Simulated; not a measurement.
Results of a calculation; reference values are marked as such.
Species: Th+. Configuration: [Rn] 6d1 7s2. Code: a radial shooting solver on a logarithmic mesh with Libxc functionals. Model: Dirac Kohn-Sham, LB94 model potential, spin-unpolarised, spherical densities, finite nucleus; open shells fill j = l - 1/2 first; Fermi nuclear charge, rms radius 5.7848 fm.

Normalised radial functions P(r) = r R(r) (large component), r in bohr:

```
   r/bohr * 6s1/2, o 7s1/2 (the largest magnitude, 0.984, reaches the edge; | marks zero, & curves that meet)
0.0006567                             |&
0.0009044                             |o*
 0.001245                             |o*
 0.001715                             |o*
 0.002362                             |o *
 0.003279                             |o *
 0.004515                             |o  *
 0.006218                             |o  *
 0.008563                             |o *
  0.01179                             |o*
  0.01624                             &
  0.02236                          * o|
   0.0308                        *  o |
  0.04241                        *  o |
  0.05841                           *o|
  0.08044                             | o *
   0.1117                             |  o    *
   0.1538                             |o *
   0.2118                      *   o  |
   0.2916                    *    o   |
   0.4016                             | o *
   0.5531                             |     o        *
   0.7616                             |o   *
    1.049           *         o       |
    1.444  *                   o      |
    1.989           *                 |    o
    2.761                       *     |               o
    3.803                            *|               o
    5.237                             *        o
    7.212                             *  o
    9.932                             &
    13.68                             &
```

6s1/2: eigenvalue -58.541 eV, 5 radial nodes at r = 0.0160, 0.0655, 0.168, 0.372, 0.813 bohr, <r> = 1.52 bohr, 90 % of the charge inside 2.15 bohr. 7s1/2: eigenvalue -13.750 eV, 6 radial nodes at r = 0.0160, 0.0655, 0.168, 0.369, 0.787, 1.78 bohr, <r> = 3.61 bohr, 90 % of the charge inside 5.15 bohr.

The run behind this needed 0.22 s of wall time on one thread (processor not recorded).
